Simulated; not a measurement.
PBE exchange is replaced step by step with exact exchange (0 % is PBE, 25 % PBE0; no dispersion term), basis def2-SVP. System: MoCp2(C2H4) (C12H14Mo). The state is a singlet with charge 0. Geometry: PBE-D4/def2-SVP, each spin state at its own.

Geometry of the singlet:

Cartesian coordinates in Å:
```
Mo 0.021 0.003 -0.034
C 2.133 -0.135 -0.797
C 1.846 -1.365 -0.090
C 1.666 -1.003 1.281
C 1.817 0.418 1.415
C 2.090 0.975 0.131
H 2.411 -0.066 -1.854
H 1.879 -2.383 -0.494
H 1.446 -1.699 2.097
H 1.731 0.988 2.347
H 2.315 2.025 -0.086
C -1.932 0.974 -0.865
C -2.024 -0.440 -1.093
C -0.944 -0.841 -1.933
C -0.198 0.360 -2.244
C -0.796 1.488 -1.561
H -2.621 1.566 -0.253
H -2.791 -1.107 -0.686
H -0.775 -1.845 -2.338
H 0.643 0.420 -2.943
H -0.512 2.543 -1.653
C -1.199 -0.845 1.664
C -1.046 0.580 1.867
H -2.186 -1.240 1.379
H -0.664 -1.543 2.326
H -0.391 0.936 2.677
H -1.920 1.238 1.740
```

In the def2 sets Mo takes a core potential; there is no spin–orbit coupling.

```
exact exchange (%)  HOMO (eV)  LUMO (eV)  gap (eV)  triplet − singlet (kJ/mol)
                 5      -3.75      -0.76      2.98                       102.9
                10      -3.95      -0.57      3.38                        99.2
                35      -5.03       0.42      5.44                        79.5
                50      -5.72       1.01      6.73                        66.8
```

Task: Fit a straight line to the column «triplet − singlet (kJ/mol)» against the share of exact exchange and predict its value at 15 %.

Result: With x = exact exchange (%) and y = triplet − singlet (kJ/mol): mean x = 25, mean y = 87.1; Σ(x − x̄)(y − ȳ) = -1081, Σ(x − x̄)² = 1350; slope b = -0.8007, intercept a = ȳ − b·x̄ = 107.1. The residuals of the fitted rows reach 0.4. At x = 15 the line gives 107.1 + (-0.8007 × 15) = 95.1; the run gave 95.5, 0.4 more than the line.

Timing: 10 timed runs behind this (inputs of 27 atoms) took 2 to 9 s of wall time each (median 3.9 s), on one NVIDIA H100 GPU, with 2 threads of AMD EPYC 7R13. Launch command: `dft run in.yaml --threads 2 --pin off --events-out ev --progress --plain --max-ram 22528MiB --backend cuda --devices 0, --max-vram 18GiB`. The hosts and some GPUs were shared with other jobs. The program was a development build.
